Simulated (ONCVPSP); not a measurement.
## PBE ONCV dataset for einsteinium, scalar-relativistic all-electron reference.

* Element: einsteinium (Es)
* Generator: ONCVPSP 4.0.1
* Type: optimised norm-conserving Vanderbilt (ONCV)
* Functional: PBE
* Relativity: scalar-relativistic
* Frozen core: [Xe] 4f14 5d10
* Valence charge: 21
* Reference configuration: 5f11 6s2 6p6 7s2
* Partial waves: 6s+7s: rc 2.40 bohr, ncon 4, nbas 9, qcut 5.4 1/bohr, 2 projectors; 6p: rc 2.30 bohr, ncon 3, nbas 6, qcut 5 1/bohr, 3 projectors, debl 0.7 Ha; d scattering state at 0.31 Ha: rc 2.50 bohr, ncon 4, nbas 8, qcut 3.5 1/bohr, 1 projector; 5f: rc 0.95 bohr, ncon 4, nbas 7, qcut 13.1 1/bohr, 1 projector
* Local potential: polynomial inside 0.80 bohr (lpopt 2, dvloc0 6 Ha)
* Core correction: Teter function, fcfact 5.25, rcfact 1.05

In the p channel the program set the typed energies aside and used -0.901, 0.250, 0.950 Ha. In the d channel the program set the typed energies aside and used 0.050 Ha.

All-electron outer shells of the reference configuration (PBE, scalar-relativistic, ld1.x):

```json
{"shell": "6s", "level (eV)": "-58.16", "outermost node (bohr)": "0.67", "outermost maximum (bohr)": "1.17"}
{"shell": "6p", "level (eV)": "-24.53", "outermost node (bohr)": "0.77", "outermost maximum (bohr)": "1.43"}
{"shell": "5f", "level (eV)": "-4.53", "outermost node (bohr)": "0.38", "outermost maximum (bohr)": "0.84"}
{"shell": "7s", "level (eV)": "-4.01", "outermost node (bohr)": "1.53", "outermost maximum (bohr)": "3.25"}
```

Task: Does the generator finish with these settings?

Result: Yes, a potential is produced and its reference levels are reproduced.

Task: Estimate the cutoffs (Ha) at which the residual kinetic energy of the hardest occupied pseudo-wave falls to 1 and 0.1 mHa per electron.

Result: 86 Ha and 197 Ha.

Task: What does a ghost test show?

Result: Ghosts flagged at negative energy: s at -111.4 eV (a further GHOST(-) flag falls on a real empty level of the atom); GHOST(+) flagged for d at 11.0 eV, p at 85.9 eV. A true bound ghost makes a file unfit for plane-wave use.

Task: Which valence shell sets the plane-wave cutoff?

Result: 5f: 86 Ha for 1 mHa per electron, against 8 Ha for 6s.

Task: Tests: 5f11 6s2 6p6 7s1; 5f11 6s2 6p6 7s0; 5f10 6s2 6p6 7s0; 5f12 6s2 6p6 7s0. Which has the largest error in its energy relative to the reference configuration, and how large is it?

Result: 5f10 6s2 6p6 7s0, with +51 meV (all-electron minus pseudo) on +45.49 eV.

The ONCVPSP run behind this took 7.6 s on one thread (processor not recorded).
